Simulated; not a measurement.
An input meant for the cluster Na2Se (charge 0, singlet).

```yaml
crystal:
  periodic: [false, false, false]
  atoms:
    - {symbol: Na, position_ang: [-0.723448, -1.816650, 0.571066]}
    - {symbol: Na, position_ang: [1.370674, 1.709788, 0.305262]}
    - {symbol: Se, position_ang: [-0.703479, 0.200245, -0.696545]}
basis:
  gaussian: {orbitals: def2-mTZVP, final_grid: {core_spheres: 5, valence_spheres: 4, degree: 11}}
hamiltonian: {xc: {name: LC-wPBE}}
accuracy: high
scf: {omitted_lower_state_checks: [starts]}
relax: {f_tol: 0.001, max_steps: 1}
output: {forces: true}
```

```sh
$ dft run in.yaml --threads 4 --pin off --events-out ev --progress --plain --max-ram 3916MiB
```

(1) Predict how the program answers.

## Answers

(1) The SCF steps converged, but the relaxation ran out of steps. The relaxation is allowed too few steps for its threshold.
```
Functional definition: LC-wPBE
1145 factors; integrals over basis functions are off by at most 3.0e-9 eV
436 factors; integrals over basis functions are off by at most 8.0e-10 eV
mean field evaluation 1: about -74167.7203 eV, gradient 2.5e1 eV
mean field evaluation 2: about -74168.9403 eV, gradient 2.6e1 eV
mean field evaluation 4: about -74170.5892 eV, gradient 4.5e-1 eV
mean field evaluation 8: about -74170.6014 eV, gradient 5.4e-2 eV
mean field evaluation 16: about -74170.6015 eV, gradient 1.7e-4 eV
mean field -74170.60148839 eV, -2725.7193300590 hartree, gradient 4.6e-8 eV, S^2 0.000000; 0 other end points of the search recorded, 0 dependent functions left out
reference -74170.60148839 eV, -2725.7193300590 hartree; 28, 28 occupied and 36, 36 virtual orbitals, 1145 factors
relax step   1: F+E_penalty+E_count = -74170.60148839 eV  Δ(F+E_penalty+E_count) = +0.000e0 eV  max|allowed force component| = 1.352e0 eV/Å  Δτ_max = 0.0000 Å  (36 SCF iters, accepted)
Error: geometry relaxation did not converge after 1 steps: max|allowed force component| = 1.35e0 eV/Å (threshold 1.0e-3). Raise `relax.max_steps` over both its present limit and 1, loosen `relax.f_tol`, or start from a geometry closer to equilibrium. Where this run's directory can be resumed (`checkpoint.write`), a resume goes on for up to `relax.max_steps` more
```

Cost: the run behind this (3 atoms in its input) lasted 1.4 s of wall time on 4 threads of Arm Neoverse V1. The host was shared, so the time is rough. The program was a development build.
